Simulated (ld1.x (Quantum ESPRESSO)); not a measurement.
# PBE TM dataset for Sr, scalar-relativistic all-electron reference.

```
Element                 : Sr
Generator               : ld1.x (Quantum ESPRESSO) 7.5
Type                    : norm-conserving Troullier–Martins (Kleinman–Bylander form)
Functional              : PBE
Relativity              : scalar-relativistic
Frozen core             : [Ar] 3d10
Valence charge          : 10
Reference configuration : 4s2 4p6 4d0 5s2 5p0
Partial waves           : 4s (bound): rc 1.25 bohr; 4p (bound): rc 1.45 bohr; 4d (bound, empty): rc 2.95 bohr
Local potential         : all-electron potential smoothed inside 2.60 bohr (lloc = -1)
Core correction         : none
```

Occupied shells without a wave of their own: 5s. They enter only through the test configuration that unscreens the potential.

Q: Is a potential produced?

A: No. ld1.x (Quantum ESPRESSO) 7.5 stopped with "run_pseudo: Errors in PS-KS equation": the pseudo-atom solver did not find the valence states with the expected number of nodes, which is the usual sign of a ghost state. Before that it printed "Warning: n=1, l=0 expected 0 nodes, found 1".

Cost: the run behind this lasted 0.54 s of wall time on one thread (processor not recorded).
